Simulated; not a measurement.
Coulomb parameter of the 5d shell of the rhenium ion Re2+ in the model configuration [Xe] 4f14 5d4 6p1, as a second difference U = [E(n + 0.5) + E(n - 0.5) - 2 E(n)] / (0.5)^2 with all orbitals relaxed. "Bare": the charge of the atom changes with n. "Screened": the 6p shell takes up the change at fixed total charge, which measures U(5d,5d) + U(6p,6p) - 2 U(5d,6p). Method: scalar-relativistic Kohn-Sham, SCAN, spin-unpolarised, spherical densities, finite nucleus; meta-GGA in the generalised Kohn-Sham scheme; Fermi nuclear charge, rms radius 5.3698 fm; computed with a radial shooting solver on a logarithmic mesh with Libxc functionals. Estimate both.

Answer. U(bare) = 11.278 eV, U(screened by 6p) = 1.776 eV, against the Slater integral F0(5d,5d) = 14.398 eV with frozen orbitals.

Cost: 5 timed runs behind this took 0.18 to 0.19 s of wall time each (median 0.18 s), on one thread of Arm Neoverse N1. The hosts were shared with other jobs, which can slow a run.
